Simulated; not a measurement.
All-electron atom: Th24+ in [Kr] 4d10 4f14 5s2 5p4. Calculated with a radial shooting solver on a logarithmic mesh with Libxc functionals: Dirac Kohn-Sham, BLYP, spin-unpolarised, spherical densities, finite nucleus; open shells fill j = l - 1/2 first; Fermi nuclear charge, rms radius 5.7848 fm.

Unscreened Slater integrals over Kohn-Sham orbitals (eV). Large and small components are both included. Empty in this configuration: 5d3/2.

F0(5p3/2,5p3/2): 33.431
F2(5p3/2,5p3/2): 18.046
F0(5p3/2,5p1/2): 34.689
G2(5p3/2,5p1/2): 17.857
F0(5p3/2,5s1/2): 35.082
G1(5p3/2,5s1/2): 22.845
F0(5p3/2,4f7/2): 40.886
F2(5p3/2,4f7/2): 13.317
G2(5p3/2,4f7/2): 4.0878
G4(5p3/2,4f7/2): 3.8234
F0(5p3/2,5d3/2): 32.476
F2(5p3/2,5d3/2): 17.316
G1(5p3/2,5d3/2): 21.964
G3(5p3/2,5d3/2): 14.050
F0(5p1/2,5p1/2): 36.200
F0(5p1/2,5s1/2): 36.668
G1(5p1/2,5s1/2): 25.388
F0(5p1/2,4f7/2): 43.615
G4(5p1/2,4f7/2): 4.7525
F0(5p1/2,5d3/2): 33.594
G1(5p1/2,5d3/2): 21.332
F0(5s1/2,5s1/2): 37.164
F0(5s1/2,4f7/2): 44.490
G3(5s1/2,4f7/2): 5.3436
F0(5s1/2,5d3/2): 33.942
G2(5s1/2,5d3/2): 16.309
F0(4f7/2,4f7/2): 67.995
F2(4f7/2,4f7/2): 35.198
F4(4f7/2,4f7/2): 22.757
F6(4f7/2,4f7/2): 16.580
F0(4f7/2,5d3/2): 39.222
F2(4f7/2,5d3/2): 12.123
G3(4f7/2,5d3/2): 3.8431
G5(4f7/2,5d3/2): 3.2362
F0(5d3/2,5d3/2): 31.627
F2(5d3/2,5d3/2): 16.811

Cost: the calculation behind this took 0.15 s of wall time on one thread (processor not recorded).
